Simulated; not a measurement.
A nudged elastic band was laid between two geometries of BClH2 + BrH (6 atoms, charge 0, multiplicity 1).

Level of theory: RKS PBE0-D4/def2-TZVP.

* movable images: 5
* climbing image: yes
* spring: 5.0 eV/Å²
* optimiser: quadratic models (default)
* start path: through a guess of the saddle point
* force threshold: 0.05 eV/Å
* iteration limit: 60
* end points: relaxed

Initial state:

```xyz
6
Properties=species:S:1:pos:R:3
B 0.008 0.317 -0.124
H 0.108 0.712 0.994
H 0.941 0.004 -0.794
Cl -1.565 0.372 -0.875
Br 0.112 -2.448 1.051
H -0.602 -2.017 2.202
```

Final state:

```xyz
6
Properties=species:S:1:pos:R:3
B -0.031 -0.658 -0.631
H -0.302 0.367 2.461
H 0.990 -0.067 -0.507
Cl -1.476 0.188 -1.062
Br -0.043 -2.535 -0.359
H -0.134 -0.356 2.552
```

**Question.** What changes between the two ends?

**Answer.** Bonds broken: B1–H2, Br5–H6. Bonds formed: B1–Br5, H2–H6. BClH2 + BrH becomes BBrClH + H2.

**Question.** Give the energies along the band, and the barrier.

**Answer.** It converged. The highest image is number 3 of 0 to 6, 10.6 kcal/mol above the first end and 24.4 kcal/mol above the last; the last end lies 13.7 kcal/mol below the first. A vibrational analysis at the climbing image gives one clearly imaginary mode, 663i cm⁻¹: a first-order saddle point. The orbitals stay closed-shell, which can raise the energy where a bond breaks towards radicals; this wasn't checked here.

```json
{"image": "0", "path coordinate (Å)": "0.00", "energy (kcal/mol)": "0.0", "B1–H2 (Å)": "1.19", "Br5–H6 (Å)": "1.42", "B1–Br5 (Å)": "3.01"}
{"image": "1", "path coordinate (Å)": "0.66", "energy (kcal/mol)": "0.6", "B1–H2 (Å)": "1.19", "Br5–H6 (Å)": "1.42", "B1–Br5 (Å)": "3.04"}
{"image": "2", "path coordinate (Å)": "1.32", "energy (kcal/mol)": "3.1", "B1–H2 (Å)": "1.20", "Br5–H6 (Å)": "1.44", "B1–Br5 (Å)": "2.88"}
{"image": "3", "path coordinate (Å)": "1.97", "energy (kcal/mol)": "10.6", "B1–H2 (Å)": "1.26", "Br5–H6 (Å)": "1.63", "B1–Br5 (Å)": "2.32"}
{"image": "4", "path coordinate (Å)": "2.77", "energy (kcal/mol)": "-4.4", "B1–H2 (Å)": "1.82", "Br5–H6 (Å)": "2.36", "B1–Br5 (Å)": "1.96"}
{"image": "5", "path coordinate (Å)": "3.57", "energy (kcal/mol)": "-12.6", "B1–H2 (Å)": "2.58", "Br5–H6 (Å)": "3.00", "B1–Br5 (Å)": "1.90"}
{"image": "6", "path coordinate (Å)": "4.37", "energy (kcal/mol)": "-13.7", "B1–H2 (Å)": "3.27", "Br5–H6 (Å)": "3.64", "B1–Br5 (Å)": "1.90"}
```

**Question.** What is the geometry of the highest image?

**Answer.** 
```xyz
6
Properties=species:S:1:pos:R:3
B -0.085 -0.165 0.112
H -0.089 0.236 1.311
H 0.984 -0.073 -0.387
Cl -1.573 0.238 -0.725
Br -0.092 -2.399 0.751
H -0.142 -0.897 1.394
```

**Question.** What are the harmonic wavenumbers there?

**Answer.** 663i, 160, 490, 677, 792, 871, 932, 1107, 1296, 1493, 2261, 2717 cm⁻¹.

Run time: 100 s on 4 threads of Arm Neoverse V2, on a shared host, peak memory 0.31 GiB.
